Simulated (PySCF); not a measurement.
PySCF input (HF/def2-TZVPD):

```python
from pyscf import gto, scf, dft

mol = gto.M(
    atom='''
    C    -0.90460423   -0.84732698    0.11065920
    C    -1.06018108    0.61470875   -0.21602431
    C     0.15747036    0.12761119    0.49611742
    N     1.44757121    0.09578820   -0.26068901
    H    -0.71084687   -1.52651156   -0.71038905
    H    -1.48809910   -1.27667292    0.91219987
    H    -1.75324154    1.21500696    0.35544829
    H    -0.96997087    0.90861000   -1.25450300
    H     0.33551045    0.37797384    1.53179942
    H     1.91776843    1.00575094   -0.23487798
    H     2.08906113   -0.60397470    0.12480599
    H     1.29070966   -0.14065778   -1.24417437
    ''',
    basis='def2-tzvpd',
    charge=1,
    spin=0,
    verbose=4,
)

mf = scf.RHF(mol).density_fit(auxbasis='def2-universal-jkfit')
mf.conv_tol = 1e-9
mf.max_cycle = 100
mf.max_memory = 1500
mf.kernel()
if not mf.converged:
    mf = mf.newton()
    mf.kernel(mf.make_rdm1())
mf.analyze()
```

End of the output:

```
Extra cycle  E= -172.514574854161  delta_E= -6.08e-12  |g|= 1.22e-06  |ddm|= 8.77e-06
converged SCF energy = -172.514574854161
**** SCF Summaries ****
Total Energy =                        -172.514574854161168
Nuclear Repulsion Energy =             133.203957848861450
One-electron Energy =                 -488.482656982314552
Two-electron Energy =                  182.764124279291934
Two-electron Coulomb Energy =          207.584162149347236
DFT Exchange-Correlation Energy =      -24.820037870055302
HOMO-LUMO gap [eV] =                    14.213387030664258
**** MO energy ****
MO #1   energy= -15.8995634881429  occ= 2
MO #2   energy= -11.4803313029521  occ= 2
MO #3   energy= -11.4147983658647  occ= 2
MO #4   energy= -11.4141198434575  occ= 2
MO #5   energy= -1.51887982218503  occ= 2
MO #6   energy= -1.32912636374738  occ= 2
MO #7   energy= -1.04672190952873  occ= 2
MO #8   energy= -1.02124461616156  occ= 2
MO #9   energy= -0.97118205818776  occ= 2
MO #10  energy= -0.956304523885511 occ= 2
MO #11  energy= -0.879529820926258 occ= 2
MO #12  energy= -0.832540540886242 occ= 2
MO #13  energy= -0.756963534726545 occ= 2
MO #14  energy= -0.699741752169814 occ= 2
MO #15  energy= -0.632335116601399 occ= 2
MO #16  energy= -0.623821698512786 occ= 2
MO #17  energy= -0.101489354977709 occ= 0
MO #18  energy= -0.0596005118978159 occ= 0
MO #19  energy= -0.0544226534862301 occ= 0
MO #20  energy= -0.0425990228335386 occ= 0
MO #21  energy= -0.0153066098730798 occ= 0
MO #22  energy= -0.0104435649193943 occ= 0
MO #23  energy= 0.00156413529331008 occ= 0
MO #24  energy= 0.011754661006928  occ= 0
MO #25  energy= 0.0149897300634503 occ= 0
MO #26  energy= 0.0462697359247854 occ= 0
MO #27  energy= 0.0510780853729837 occ= 0
MO #28  energy= 0.0622743097385513 occ= 0
MO #29  energy= 0.0721429324788752 occ= 0
MO #30  energy= 0.0755435151556736 occ= 0
MO #31  energy= 0.0904310350747476 occ= 0
MO #32  energy= 0.10102580902156   occ= 0
MO #33  energy= 0.119422859511581  occ= 0
MO #34  energy= 0.12200900561284   occ= 0
MO #35  energy= 0.145564680845318  occ= 0
MO #36  energy= 0.153511447837133  occ= 0
MO #37  energy= 0.155511098403746  occ= 0
MO #38  energy= 0.163765395318386  occ= 0
MO #39  energy= 0.164492306545822  occ= 0
MO #40  energy= 0.172118456438175  occ= 0
MO #41  energy= 0.188349936862908  occ= 0
MO #42  energy= 0.191970879069318  occ= 0
MO #43  energy= 0.199965923759689  occ= 0
MO #44  energy= 0.20369594187762   occ= 0
MO #45  energy= 0.204939965265264  occ= 0
MO #46  energy= 0.218654997683359  occ= 0
MO #47  energy= 0.236468376504591  occ= 0
MO #48  energy= 0.251744955487735  occ= 0
MO #49  energy= 0.260924692941612  occ= 0
MO #50  energy= 0.267521872259941  occ= 0
MO #51  energy= 0.273855294058968  occ= 0
MO #52  energy= 0.287864441258205  occ= 0
MO #53  energy= 0.28802366904927   occ= 0
MO #54  energy= 0.300151045404907  occ= 0
MO #55  energy= 0.302692867095225  occ= 0
MO #56  energy= 0.310532272307862  occ= 0
MO #57  energy= 0.322621770692268  occ= 0
MO #58  energy= 0.323018485233301  occ= 0
MO #59  energy= 0.327000506033925  occ= 0
MO #60  energy= 0.329120366314715  occ= 0
MO #61  energy= 0.34396408264923   occ= 0
MO #62  energy= 0.350896993485601  occ= 0
MO #63  energy= 0.350949380803931  occ= 0
MO #64  energy= 0.363964323197885  occ= 0
MO #65  energy= 0.372026616182741  occ= 0
MO #66  energy= 0.390724955257242  occ= 0
MO #67  energy= 0.391155341409898  occ= 0
MO #68  energy= 0.397352995707311  occ= 0
MO #69  energy= 0.410195281304137  occ= 0
MO #70  energy= 0.414710242404082  occ= 0
MO #71  energy= 0.429591645327194  occ= 0
MO #72  energy= 0.451764726904255  occ= 0
MO #73  energy= 0.46073474136014   occ= 0
MO #74  energy= 0.499329017312447  occ= 0
MO #75  energy= 0.515801611137269  occ= 0
MO #76  energy= 0.516936584372496  occ= 0
MO #77  energy= 0.543200683961689  occ= 0
MO #78  energy= 0.552022742059094  occ= 0
MO #79  energy= 0.596453330231747  occ= 0
MO #80  energy= 0.604247213380991  occ= 0
MO #81  energy= 0.626962887313258  occ= 0
MO #82  energy= 0.629278561484031  occ= 0
MO #83  energy= 0.633925487852783  occ= 0
MO #84  energy= 0.648762287725191  occ= 0
MO #85  energy= 0.660667543025264  occ= 0
MO #86  energy= 0.671297482958237  occ= 0
MO #87  energy= 0.707021762870768  occ= 0
MO #88  energy= 0.719797735319194  occ= 0
MO #89  energy= 0.724137057898176  occ= 0
MO #90  energy= 0.728502859984554  occ= 0
MO #91  energy= 0.741510285555168  occ= 0
MO #92  energy= 0.75481020231616   occ= 0
MO #93  energy= 0.763943281118675  occ= 0
MO #94  energy= 0.770312728877809  occ= 0
MO #95  energy= 0.791737975041096  occ= 0
MO #96  energy= 0.804138183415795  occ= 0
MO #97  energy= 0.830591849158235  occ= 0
MO #98  energy= 0.861464823745596  occ= 0
MO #99  energy= 0.863184560848562  occ= 0
MO #100 energy= 0.911675892230967  occ= 0
MO #101 energy= 0.972050494446769  occ= 0
MO #102 energy= 1.04353764982275   occ= 0
MO #103 energy= 1.06664790650192   occ= 0
MO #104 energy= 1.14888290292873   occ= 0
MO #105 energy= 1.18641462882034   occ= 0
MO #106 energy= 1.19257662276095   occ= 0
MO #107 energy= 1.20370748287824   occ= 0
[...]
```

It need not be the lowest isomer of its formula.
